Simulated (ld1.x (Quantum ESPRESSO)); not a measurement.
# Scattering properties, ultrasoft potential for samarium

ld1.x (Quantum ESPRESSO) 7.5 input, shortened:

```
&input
   title='Sm', zed=62., rel=2, dft='BLYP', iswitch=3,
   config='[Xe] 4f6 5d0 6s2 6p0', rel_dist='average'
 /
 &inputp
   pseudotype=3, tm=.true., lloc=-2, rcloc=2.20,
   nlcc=.false.
 /
6
5S  1  0   2.00   0.00  1.80  2.10  0.0
6S  2  0   2.00   0.00  1.80  2.10  0.0
5P  2  1   6.00   0.00  2.20  2.50  0.0
6P  3  1   0.00   0.00  2.20  2.50  0.0
5D  3  2   0.00   0.00  3.25  3.45  0.0
5D  3  2   0.00   2.20  3.25  3.45  0.0
 &test
   configts(1)='5s2 5p6 5d0 6s2 6p0'
 /
```

Open shells are filled in proportion to 2j + 1 (rel_dist='average').

The phase is arctan(r·u′/u) with u = r·R(r), unwrapped; energies in Ry, scanned from -5 to 5 Ry. A pole is an energy at which the radial function vanishes at the test radius. The pseudo phase is shifted by a multiple of π to meet the all-electron one at the reference energy, and phase errors are pseudo minus all-electron; the curves can meet again beyond the range given. Levels narrower than the energy grid can be missing from the lists of poles.

```tsv
channel	radius (bohr)	reference energy (Ry)	poles, all-electron	poles, pseudo	unbroken range about the reference energy with phases within 0.05 rad	phase error 1 Ry above the reference energy (rad)
s	3.73	-0.25	-3.14, 0.92	-3.26, -1.82, 1.50	not even at the reference energy	+0.115
p1/2	3.73	-0.09	-1.84, 1.62	-1.96, -0.54, 2.64	not even at the reference energy	+0.266
p3/2	3.73	-0.07	-1.57, 1.82	-1.68, -0.75, 2.86	not even at the reference energy	+0.356
d3/2	3.73	-0.12	0.22, 3.31	0.19	not even at the reference energy	+0.132
d5/2	3.73	-0.11	0.26, 3.37	0.23	not even at the reference energy	+0.120
```

A Bessel basis up to 400 Ry misses an occupied level by 0.47 Ry, so cutoffs and ghosts were not judged. The potential misses its own reference levels by up to 1.6 eV, so it is not fit for use.

Phases in the d5/2 channel:

```csv
E (Ry),all-electron,pseudo
-5.00,1.450,1.450
-4.74,1.447,1.447
-4.48,1.443,1.443
-4.22,1.439,1.439
-3.96,1.435,1.435
-3.70,1.430,1.430
-3.44,1.424,1.425
-3.18,1.418,1.419
-2.92,1.411,1.412
-2.66,1.403,1.405
-2.40,1.394,1.395
-2.14,1.383,1.385
-1.88,1.369,1.371
-1.62,1.351,1.354
-1.36,1.328,1.331
-1.10,1.294,1.296
-0.84,1.240,1.237
-0.58,1.131,1.100
-0.32,0.754,0.419
-0.06,-1.002,-1.274
0.20,-1.529,-1.558
0.46,-1.682,-1.656
0.72,-1.790,-1.716
0.98,-1.922,-1.767
1.24,-2.175,-1.820
1.50,-2.906,-1.885
1.76,-3.960,-1.975
2.02,-4.350,-2.118
2.28,-4.503,-2.375
2.54,-4.585,-2.875
2.80,-4.637,-3.559
3.06,-4.676,-4.018
3.32,-4.707,-4.252
3.58,-4.734,-4.381
3.84,-4.761,-4.460
4.10,-4.788,-4.515
4.36,-4.820,-4.554
4.62,-4.861,-4.584
4.88,-4.920,-4.607
```

Time and hardware: the calculation behind this needed 3.5 s on one thread (processor not recorded).
